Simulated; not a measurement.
Reactions of C$_{2}$H$_{5}$NSi (`NC1=C[SiH2]1`).

Program: an electronic-structure code. Geometries: PBE0-D4/def2-TZVP. ΔE: electronic, gas phase. CCSD(T)/CBS is the MP2 limit (def2-TZVPP, def2-QZVPP) plus CCSD(T) − MP2 in def2-TZVPP, frozen cores. This one scheme is used for every species, atoms too. Functionals use def2-TZVPP. B3LYP here is the variant with VWN-RPA as its local correlation; programs differ in this. Open shells (•) are unrestricted, without spin–orbit coupling. Spin–orbit coupling would lower the free atoms: a little for C, Si. One conformer a species, not always the lowest.

| reaction | ωB97M-V (kJ/mol) | B2PLYP (kJ/mol) | B3LYP-D4 (kJ/mol) | CCSD/CBS(def2) (kJ/mol) |
| --- | --- | --- | --- | --- |
| `NC1=C[SiH2]1` → `[SiH3]C1C=N1` | 75 | 71 | 75 | 69 |
| `NC1=C[SiH2]1` + H₂ → `C1=C[SiH2]1` + NH₃ | -44 | -45 | -37 | -55 |
| `NC1=C[SiH2]1` → `C#CN[SiH3]` | -8 | -22 | -18 | -22 |
| `NC1=C[SiH2]1` → 2 C• + 5 H• + N• + Si• | 3337 | 3288 | 3330 | 3251 |
| `NC1=C[SiH2]1` + `OCF` → `FCOC1=C[SiH2]1` + NH₃ | 25 | 26 | 26 | 24 |
| `NC1=C[SiH2]1` → `C#C[SiH2]N` | -99 | -113 | -102 | -120 |
| `NC1=C[SiH2]1` + `CCBS[SiH3]` → `NC1=C[SiH]1[SiH3]` + `CCBS` | 49 | 46 | 42 | 48 |
| `NC1=C[SiH2]1` → `C[SiH2]C#N` | -182 | -196 | -183 | -196 |
| `NC1=C[SiH2]1` → `C1=NC[SiH2]1` | -13 | -13 | -10 | -20 |
| `NC1=C[SiH2]1` → `C1=C[SiH2]N1` | -90 | -89 | -85 | -96 |

Problem. Give the CCSD(T)/CBS values in the same order. (Estimate.)

Solution. Computed: 68, -51, -18, 3310, 22, -117, 47, -193, -21, -96 kJ/mol.

Largest T1 diagnostic: 0.014, for `NC1=C[SiH]1[SiH3]`.

Wall times of runs on species here (2 to 14 atoms): PBE0-D4/def2-TZVPP single point (15 runs), 0.05 to 5.5 s each; PBE0-D4/def2-TZVP vibrational analysis (13 runs), 0.15 s to 4.3 min each. They ran on 2 to 4 threads of various AMD EPYC, Arm Neoverse and Intel Xeon processors (where recorded). Some hosts were shared, so the times are rough. The program was a development build.
